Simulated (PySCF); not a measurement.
## Diatomics of Se with the halogens

PBE0 with triple-zeta basis sets in PySCF, for the lowest determinant that a PBE0 search found; no spin–orbit coupling. De refers to high-spin ground-configuration atoms. A positive dipole means M(−)Se(+).

```tsv
M	basis	state (unpaired electrons)	Re (Å)	ωe (cm⁻¹)	De (eV)	μ (D)
F	def2-TZVPP	doublet (π ↑)	1.738	708	3.42	1.43
Cl	def2-TZVPP	doublet (π ↑)	2.120	458	2.85	0.61
Br	def2-TZVPP	doublet (π ↑)	2.265	334	2.56	0.22
I	def2-TZVPP	doublet (π ↑)	2.442	279	2.33	-0.52
At	def2-TZVPP	doublet (π ↑)	2.532	247	2.18	-1.12
```

(1) By what factor does the bond length vary along the series?

Relativity is treated differently too: F no relativity; Cl no relativity; Br no relativity; I scalar-relativistic core potentials; At scalar-relativistic core potentials.

Down a group bonds as a rule get longer and wavenumbers fall, partly through the reduced mass; this series shows no clear exception.

Spin–orbit coupling is left out, which matters for elements this heavy, above all for dissociation energies. States were picked by a PBE0 search and need not be the measured ground states.

Results:

(1) At PBE0 it runs from 1.738 Å (SeF) to 2.532 Å (AtSe), a factor of 1.46.
